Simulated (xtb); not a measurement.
xtb input (GFN1-xTB):

```bash
xtb mol.xyz --gfn 1 --sp --chrg -1 --uhf 0
```
mol.xyz:
```
4

Bi    -0.00000000    -0.00000000    -0.66894047
B      0.00000000     0.00000000     1.37460998
B      0.00000000     0.00000000     2.98974736
O      0.00000000     0.00000000     4.21253402
```

From its output:

```
[ERROR] Program stopped due to fatal error
-3- Single point calculation terminated
-2- xtb_calculator_singlepoint: Electronic structure method terminated
-1- scf: Self consistent charge iterator did not converge
########################################################################
```

Convergence was not reached.
